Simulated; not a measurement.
Task: Name a neutral molecule of C, In, N, Te and H with size of the dipole moment (ωB97M-V/def2-TZVPP) between 1.90 and 2.20 D and HOMO energy (PBE/def2-TZVPP) between -5.35 and -5.05 eV (PBE0-D4/def2-TZVP geometry).

Result: `[CH3][In]([NH2])[TeH]` (1.97 D, -5.28 eV). Other molecules can fit too; these were computed, each in one conformer that needn't be the lowest.

Wall-clock time of a run on this molecule: PBE0-D4/def2-TZVP vibrational analysis, 2.3 min. It ran on one NVIDIA H100 GPU, with 2 threads of AMD EPYC 7R13. Shared host and GPU; development build.
